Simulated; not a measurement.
trans-Ru(SiMe3)2(CO)4 (C10H18O4RuSi2). The state is a singlet with charge 0. Geometry PBE-D4/def2-SVP; atoms count from 1.

```xyz
35

C     1.323    1.664    3.009
C     2.948    2.178    0.446
C     0.236    3.566    0.865
C    -0.289   -3.583   -0.795
C    -2.980   -2.120   -0.512
C    -1.243   -1.700   -3.017
C     0.576   -1.188    1.413
C    -0.573    1.183   -1.411
C     1.570   -0.467   -1.025
C    -1.566    0.462    1.031
O     0.921   -1.901    2.259
O    -0.918    1.895   -2.258
O     2.505   -0.755   -1.647
O    -2.499    0.749    1.654
Ru    0.002   -0.002    0.002
Si    1.189    1.939    1.130
Si   -1.189   -1.939   -1.129
H     1.818    2.538    3.484
H     1.921    0.761    3.251
H     0.323    1.545    3.474
H     3.577    1.280    0.615
H     2.936    2.387   -0.643
H     3.437    3.038    0.954
H     0.161    3.829   -0.210
H    -0.794    3.505    1.274
H     0.759    4.398    1.383
H    -0.809   -4.412   -1.320
H    -0.266   -3.827    0.287
H     0.759   -3.554   -1.159
H    -3.016   -2.310    0.580
H    -3.577   -1.209   -0.721
H    -3.471   -2.976   -1.024
H    -1.806   -0.787   -3.301
H    -0.222   -1.617   -3.445
H    -1.742   -2.570   -3.494
```

In the def2 sets Ru takes a core potential; there is no spin–orbit coupling. Single mean-field runs in def2-TZVP are fitted with def2-universal-jkfit. Another isomer (singlet) lies 0.09 eV lower at PBE0-D4/def2-TZVP; other spin states weren't run for this one.

Question: Estimate the Mulliken populations of the heavy atoms from the PBE0/def2-TZVP orbitals of the program.

Answer: 
```json
{"atom": "C1", "charge (e)": "-0.49", "d electrons": "–"}
{"atom": "C2", "charge (e)": "-0.48", "d electrons": "–"}
{"atom": "C3", "charge (e)": "-0.49", "d electrons": "–"}
{"atom": "C4", "charge (e)": "-0.49", "d electrons": "–"}
{"atom": "C5", "charge (e)": "-0.48", "d electrons": "–"}
{"atom": "C6", "charge (e)": "-0.49", "d electrons": "–"}
{"atom": "C7", "charge (e)": "0.05", "d electrons": "–"}
{"atom": "C8", "charge (e)": "0.04", "d electrons": "–"}
{"atom": "C9", "charge (e)": "0.02", "d electrons": "–"}
{"atom": "C10", "charge (e)": "0.02", "d electrons": "–"}
{"atom": "O11", "charge (e)": "-0.11", "d electrons": "–"}
{"atom": "O12", "charge (e)": "-0.11", "d electrons": "–"}
{"atom": "O13", "charge (e)": "-0.11", "d electrons": "–"}
{"atom": "O14", "charge (e)": "-0.11", "d electrons": "–"}
{"atom": "Ru15", "charge (e)": "0.12", "d electrons": "6.68"}
{"atom": "Si16", "charge (e)": "0.30", "d electrons": "–"}
{"atom": "Si17", "charge (e)": "0.30", "d electrons": "–"}
```
Mulliken values depend strongly on the basis.

Question: And the Mayer bond orders between heavy atoms (over 0.3)?

Answer: C7–Ru15 0.93 (1.93 Å); C8–Ru15 0.94 (1.93 Å); C9–Ru15 0.94 (1.93 Å); C10–Ru15 0.94 (1.93 Å); Ru15–Si16 0.71 (2.54 Å); Ru15–Si17 0.71 (2.54 Å); C1–Si16 1.00 (1.90 Å); C2–Si16 0.99 (1.90 Å); C3–Si16 1.00 (1.90 Å); C4–Si17 1.00 (1.90 Å); C5–Si17 0.99 (1.90 Å); C6–Si17 1.00 (1.90 Å); C7–O11 2.24 (1.16 Å); C8–O12 2.24 (1.16 Å); C9–O13 2.24 (1.16 Å); C10–O14 2.24 (1.16 Å).
